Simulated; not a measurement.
Series: Si29H36 with surface Si-H replaced by Si-OCH3. Isolated molecules, 0 K electronic values unless said otherwise. Each species was relaxed from one start; no search for lower structures was made at this level.

Calculation: PBE-D3(BJ)/def2-SVP.

```
species                                                                                     vertical ionisation energy (Delta-SCF) (eV)  HOMO (eV)  HOMO–LUMO gap (eV)
------------------------------------------------------------------------------------------  -------------------------------------------  ---------  ------------------
0 of 12 monohydride sites (Si29H36 nanodot)                                                                                        7.55      -6.21                3.78
1 of 12 monohydride sites (Si29H35(OCH3)1 nanodot, groups spread as far apart as possible)                                         7.37      -5.91                3.46
2 of 12 monohydride sites (Si29H34(OCH3)2 nanodot, groups spread as far apart as possible)                                         7.20      -5.80                3.28
4 of 12 monohydride sites (Si29H32(OCH3)4 nanodot, groups spread as far apart as possible)                                         7.07      -5.73                3.24
```
